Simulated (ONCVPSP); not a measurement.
Varying the ONCV potential for Fr

Base potential:

* Element: Fr (Z = 87)
* Generator: ONCVPSP 4.0.1
* Type: optimised norm-conserving Vanderbilt (ONCV)
* Functional: PBE
* Relativity: fully relativistic
* Frozen core: [Xe] 4f14 5d10
* Valence charge: 9
* Reference configuration: 6s2 6p6 7p1
* Partial waves: 6s: rc 2.55 bohr, ncon 4, nbas 8, qcut 3.7 1/bohr, 2 projectors, debl 3.2 Ha; 6p+7p: rc 4.00 bohr, ncon 4, nbas 8, qcut 3.2 1/bohr, 2 projectors; d scattering state at 0.15 Ha: rc 3.15 bohr, ncon 4, nbas 8, qcut 3.6 1/bohr, 2 projectors, debl 1.7 Ha
* Local potential: polynomial inside 1.80 bohr (lpopt 5, dvloc0 0 Ha)
* Core correction: Teter function, fcfact 6, rcfact 1

Open shells are filled in proportion to 2j + 1.

In the d channel the program set the typed energies aside and used 0.050, 1.750 Ha (j = l + 1/2; the other j can differ).

Cutoffs, loose and tight: the cutoffs (Ha) at which the residual kinetic energy of the hardest occupied pseudo-wave falls to 1 and 0.1 mHa per electron. They do not see the model core or the augmentation charge, which bear on the density cutoff. Test errors are all-electron minus pseudo excitation energies from the reference, over the configurations 6s2 6p6 7s1 7p0; 6s2 6p6 7p0; 6s2 6p6 7s0.5 7p0; 6s1 6p6 7s1 7p0. A dash means not determined; rows that change the core or the reference have their own tests. The largest error is taken over the tests solved by every variant that gives reliable tests at all: 6s2 6p6 7p0; 6s2 6p6 7s0.5 7p0; 6s2 6p6 7s1 7p0.

```tsv
change	outcome	cutoff, loose	cutoff, tight	bound ghosts	GHOST(+) flags above zero	largest test error (meV)
base	generated, projector energies reset by the program	5.8 Ha	14 Ha	none	s, p3/2	+13
s: qcut 3.1; p: qcut 2.7; d: qcut 3	generated, projector energies reset by the program	7.0 Ha	25 Ha	none	s, p3/2, p1/2	+22
s: qcut 3.5; p: qcut 3; d: qcut 3.4	generated, projector energies reset by the program	5.6 Ha	21 Ha	none	s, p3/2, p1/2	+15
s: qcut 4.1; p: qcut 3.5; d: qcut 4	generated, projector energies reset by the program	6.5 Ha	8.0 Ha	none	s, p3/2	+9.4
s: qcut 4.5; p: qcut 3.9; d: qcut 4.4	generated, projector energies reset by the program	7.3 Ha	8.8 Ha	none	s, p3/2	+6.8
s: qcut 4.8; p: qcut 4.1; d: qcut 4.6	generated, projector energies reset by the program	8.1 Ha	9.4 Ha	none	s, p3/2	+5.1
s: qcut 5.1; p: qcut 4.4; d: qcut 5	failed: oncvpsp_r: lschvkbb convergence ERROR, n= 2 l= 1	–	–	–	–	–
s: qcut 5.4; p: qcut 4.7; d: qcut 5.3	failed: oncvpsp_r: lschvkbb convergence ERROR, n= 2 l= 1	–	–	–	–	–
```

(1) What comes out with this change to the base: s: qcut 2.5; p: qcut 2.1; d: qcut 2.4?

(2) What comes out with this change to the base: s: qcut 2.8; p: qcut 2.4; d: qcut 2.7?

Answers

(1) outcome: generated, projector energies reset by the program; cutoff, loose: 19 Ha; cutoff, tight: 27 Ha; bound ghosts: none; GHOST(+) flags above zero: s, p3/2, p1/2; largest test error (meV): +23.

(2) outcome: generated, projector energies reset by the program; cutoff, loose: 13 Ha; cutoff, tight: 26 Ha; bound ghosts: none; GHOST(+) flags above zero: s, p3/2, p1/2; largest test error (meV): +25.

Timing: 9 timed runs behind this (2 unconverged or failed) lasted 2.5 to 7.1 s of wall time each (median 7 s), on one thread (processor not recorded).
